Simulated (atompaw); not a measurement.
## Cutoff test, Am (Z = 95), PAW (atompaw)

* Element: americium (Am)
* Generator: atompaw 4.2.0.5
* Type: PAW
* Functional: PBEsol
* Relativity: scalar-relativistic
* Frozen core: [Xe] 4f14 5d10
* Valence charge: 17
* Reference configuration: 5f7 6s2 6p6 6d0 7s2 7p0
* Partial waves: 6s (bound); 7s (bound); 6p (bound); 7p (bound, empty); 6d (bound, empty); 6d channel at 4.45 Ry; 5f (bound); 5f channel at 0.5 Ry
* Local potential: troulliermartins scheme with l = 4 at 0.5 Ry, radius 2.20 bohr
* Core correction: smooth core density matched at 3.00 bohr
* Augmentation charge: besselshape compensation charge, radius 2.25 bohr; PAW radius 3.00 bohr; waves and projectors: bloechl

The pseudo-atom Hamiltonian at the reference potential is diagonalised in spherical Bessel functions j_l(qr) that vanish at 20 bohr, with q² up to the cutoff. All-electron valence levels (Ry): 6s -3.7407, 7s -0.2873, 6p -1.6829, 7p -0.0667, 6d -0.0882, 5f -0.1878.

**Question.** How do the lowest levels (Ry) of each channel move with the cutoff, and are there ghosts?

**Answer.**

```csv
cutoff (Ry),s #1,s #2,p #1,p #2,p #3,d #1,d #2,f #1,f #2,Σ f·Δε (mRy)
8,-2.4381,-0.2831,-0.4380,-0.0139,0.0832,0.0095,0.0858,0.0973,0.2061,12078.8
12,-3.4439,-0.2852,-1.1103,-0.0536,0.0604,-0.0116,0.0735,0.0968,0.1931,6026.0
15,-3.6224,-0.2859,-1.4351,-0.0614,0.0573,-0.0298,0.0674,0.0926,0.1181,3688.9
21,-3.7194,-0.2871,-1.6309,-0.0655,0.0557,-0.0716,0.0595,-0.0306,0.0983,1455.6
25,-3.7198,-0.2872,-1.6728,-0.0664,0.0554,-0.0804,0.0584,-0.1082,0.0980,659.9
35,-3.7305,-0.2872,-1.6804,-0.0665,0.0553,-0.0879,0.0576,-0.1770,0.0979,111.2
45,-3.7385,-0.2873,-1.6817,-0.0665,0.0553,-0.0881,0.0575,-0.1870,0.0978,17.9
50,-3.7401,-0.2873,-1.6822,-0.0666,0.0553,-0.0881,0.0575,-0.1876,0.0978,7.3
60,-3.7406,-0.2873,-1.6827,-0.0666,0.0553,-0.0881,0.0575,-0.1878,0.0978,1.5
70,-3.7407,-0.2873,-1.6829,-0.0666,0.0553,-0.0882,0.0575,-0.1878,0.0978,0.4
90,-3.7407,-0.2873,-1.6829,-0.0666,0.0553,-0.0882,0.0575,-0.1878,0.0978,0.1
400,-3.7407,-0.2873,-1.6829,-0.0666,0.0553,-0.0882,0.0575,-0.1878,0.0978,0.0
```

Result: no extra level below or beside the all-electron valence levels (s, p, d, f tested); 10 mRy is reached at 50 Ry and 1 mRy at 70 Ry.

The atompaw run behind this took 12 s of wall time on one thread (processor not recorded). Launch command: `atompaw < Am.input > Am.log`.
